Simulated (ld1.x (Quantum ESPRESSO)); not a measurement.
## Pseudopotential generation for Br: ultrasoft, LDA (PZ), scalar-relativistic.

Input for ld1.x (Quantum ESPRESSO) 7.5:

```
&input
   title='Br', zed=35., rel=1, dft='PZ', iswitch=3,
   config='[Ar] 3d10 4s2 4p5',
   nld=3, rlderiv=1.75, eminld=-7.0, emaxld=5.0, deld=0.02
 /
 &inputp
   pseudotype=3, tm=.true., lloc=-1, rcloc=0.60,
   nlcc=.true., new_core_ps=.true.,
   which_augfun='PSQ', rmatch_augfun=0.55,
   file_pseudopw='Br.UPF', file_wfcaegen='ae.wfc', file_wfcncgen='nc.wfc', file_beta='beta', file_chi='chi', file_wfcusgen='us.wfc'
 /
6
4S  1  0   2.00   0.00  1.00  1.30  0.0
4S  1  0   0.00  -0.85  1.00  1.30  0.0
4P  2  1   5.00   0.00  1.25  1.60  0.0
4P  2  1   0.00   0.05  1.25  1.60  0.0
3D  3  2  10.00   0.00  0.50  0.70  0.0
3D  3  2   0.00  -4.55  0.50  0.70  0.0
 &test
   configts(1)='3d10 4s2 4p5'
 /
```

Command:

```bash
ld1.x < Br.in > Br.out
```

The program printed (shortened: banner, matrices, multipoles, cross overlaps and the repeated all-electron block are left out):

```
[... start of the log left out ...]
     s(2S/2S) =  1.000000  <r> =   0.1898  <r2> =    0.0425  r(max) =   0.1604
     s(2P/2P) =  1.000000  <r> =   0.1656  <r2> =    0.0336  r(max) =   0.1280
     s(3S/3S) =  1.000000  <r> =   0.5526  <r2> =    0.3514  r(max) =   0.4817
     s(3P/3P) =  1.000000  <r> =   0.5649  <r2> =    0.3741  r(max) =   0.4817
     s(3D/3D) =  1.000000  <r> =   0.5909  <r2> =    0.4336  r(max) =   0.4305
     s(4S/4S) =  1.000000  <r> =   1.6700  <r2> =    3.2062  r(max) =   1.4115
     s(4P/4P) =  1.000000  <r> =   2.1030  <r2> =    5.2253  r(max) =   1.6606

     ------------------------ End of All-electron run ------------------------

     --------------------- Generating US pseudopotential ---------------------

      Generating local potential from pseudized AE potential:
      Matching radius rcloc =   0.6000

      Local pseudo, rcloc= 0.603 Estimated cut-off energy=    66.75 Ry

      Computing core charge for nlcc:

       r > 0.25 : true rho core
      Core charge pseudized with two Bessel functions
      Integrated core pseudo-charge :  15.45
      Wfc-us  4S rcutus= 1.310  Estimated cut-off energy=    25.08 Ry
      Wfc-us  4S rcutus= 1.310  Estimated cut-off energy=    25.89 Ry
      Wfc-us  4P rcutus= 1.599  Estimated cut-off energy=    29.04 Ry
      Wfc-us  4P rcutus= 1.599  Estimated cut-off energy=    30.04 Ry
      Wfc-us  3D rcutus= 0.701  Estimated cut-off energy=   234.66 Ry
      Wfc-us  3D rcutus= 0.701  Estimated cut-off energy=   236.30 Ry
      l=   2 integral=    0.000002951 r(ikk)     0.794257104

 %%%%%%%%%%%%%%%%%%%%%%%%%%%%%%%%%%%%%%%%%%%%%%%%%%%%%%%%%%%%%%%%%%%%%%%%%%%%%%
     Error in routine compute_chi (1):
     chi too large beyond r_c
 %%%%%%%%%%%%%%%%%%%%%%%%%%%%%%%%%%%%%%%%%%%%%%%%%%%%%%%%%%%%%%%%%%%%%%%%%%%%%%

     stopping ...
```

The run stopped because the function χ = (ε − T − V_loc)φ does not vanish beyond the cutoff radius.

The run took about 0.08 s on one core of a shared server CPU.
